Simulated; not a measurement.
All-electron atom: Rf in [Rn] 5f14 6d2 7s2 (the NIST ground configuration). All-electron calculation, scalar-relativistic Kohn-Sham, PBEsol, spin-polarised, spherical densities, finite nucleus; open shells are filled with parallel spins first (spin-orbit coupling, left out, can overturn this in heavy ions); Fermi nuclear charge, rms radius 5.95 fm (estimated from 0.836 A^(1/3) + 0.57 fm); hard spherical wall at 5 bohr. Program: a radial shooting solver on a logarithmic mesh with Libxc functionals.

Radial electron density D(r) = 4 pi r^2 rho(r):

```
   r/bohr * D(r) (the largest magnitude, 212, reaches the edge; | marks zero)
 0.001161 |            *
 0.001341 |              *
 0.001561 |                 *
 0.001803 |                    *
 0.002082 |                      *
 0.002423 |                          *
 0.002799 |                             *
 0.003258 |                                *
 0.003763 |                                  *
 0.004346 |                                     *
 0.005059 |                                       *
 0.005843 |                                        *
 0.006748 |                                        *
 0.007855 |                                       *
 0.009072 |                                      *
  0.01048 |                                    *
   0.0122 |                                   *
  0.01409 |                                  *
  0.01627 |                                   *
  0.01894 |                                      *
  0.02187 |                                          *
  0.02526 |                                               *
  0.02941 |                                                    *
  0.03396 |                                                      *
  0.03922 |                                                     *
  0.04566 |                                                 *
  0.05273 |                                             *
  0.06139 |                                           *
  0.07089 |                                            *
  0.08188 |                                                 *
  0.09532 |                                                     *
   0.1101 |                                                    *
   0.1271 |                                              *
    0.148 |                                      *
   0.1709 |                                   *
   0.1974 |                                     *
   0.2298 |                                        *
   0.2654 |                                       *
   0.3065 |                               *
   0.3568 |                      *
   0.4121 |                *
   0.4759 |              *
    0.554 |              *
   0.6398 |              *
   0.7389 |           *
   0.8602 |        *
   0.9935 |      *
    1.157 |    *
    1.336 |   *
    1.543 |  *
    1.796 | *
    2.074 |*
    2.395 |*
    2.788 |*
     3.22 *
    3.719 *
    4.329 *
```

D(r) has 5 maxima, at r = 0.00648, 0.0351, 0.101, 0.239, 0.550 bohr, and minima at 0.0141, 0.0624, 0.174, 0.476 bohr, inside which lie 1.80, 10.68, 30.33, 63.14 electrons.

Run time: the run behind this took 0.44 s of wall time on one thread (processor not recorded).
